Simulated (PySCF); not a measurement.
**Ionising TeAt**

UHF; basis Te cc-pVDZ-PP with ECP28, At cc-pVDZ-PP with ECP60; scalar-relativistic core potentials; PySCF 2.14. Neutral (UHF): doublet (π ↑), Re = 2.802 Å, ωe = 176 cm⁻¹, De = 0.46 eV, HOMO -8.35 eV, LUMO -0.64 eV.

TeAt⁺ (UHF): triplet (π ↑↑), Re = 2.720 Å, ωe = 179 cm⁻¹. The energies at the minima are -528.36789 hartree for TeAt and -528.09066 for TeAt⁺.

Task: Work out the adiabatic ionisation energy, without and with harmonic zero-point energies (1 hartree = 27.2114 eV, 1 eV = 8065.5 cm⁻¹), and the change of the bond length.

Result: At UHF: 0.27723 hartree = 7.544 eV between the minima; the zero-point term (179.0 − 176.0)/2 cm⁻¹ = +0.000 eV makes it 7.544 eV. Re changes by -8.2 pm against the neutral. The electron leaves a π orbital, and the shorter bond of the ion fits an antibonding orbital, or a change in how ionic the bond is.

These are scalar-relativistic numbers at best; spin–orbit coupling would shift them, the dissociation energy most. Hartree–Fock leaves out correlation, which carries a large part of most bond energies and some tenths to 1 eV of ionisation energies. States were picked by a PBE0 search and need not be the measured ground states.
